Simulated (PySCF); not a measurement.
BeF2, singlet, at a GFN2-xTB geometry (such geometries of metal compounds can be far from the true shape).

The PySCF input:
```python
from pyscf import gto, scf, dft

mol = gto.M(
    atom='''
Be    0.00000000    0.00000000    0.00000000
F    -0.00000000   -0.00000000   -1.36953917
F     0.00000000    0.00000000    1.36953917
''',
    basis='6-31g*',
    verbose=4,
)

mf = dft.RKS(mol)
mf.xc = 'b3lyp'
mf.kernel()
```

**Question.** Give the Mulliken (on the basis functions themselves) charges in atom order at the level B3LYP/6-31G* in PySCF.

**Answer.** Be1 0.59, F2 -0.30, F3 -0.30

**Question.** What is the computed total energy (B3LYP/6-31G*)?

**Answer.** -214.5890 Eh

**Question.** What is the computed dipole moment (B3LYP/6-31G*)?

**Answer.** 0.00 D

**Question.** Estimate the HOMO energy that B3LYP/6-31G* returns for this input.

**Answer.** -10.86 eV

**Question.** What HOMO-LUMO gap does B3LYP/6-31G* give?

**Answer.** 10.91 eV
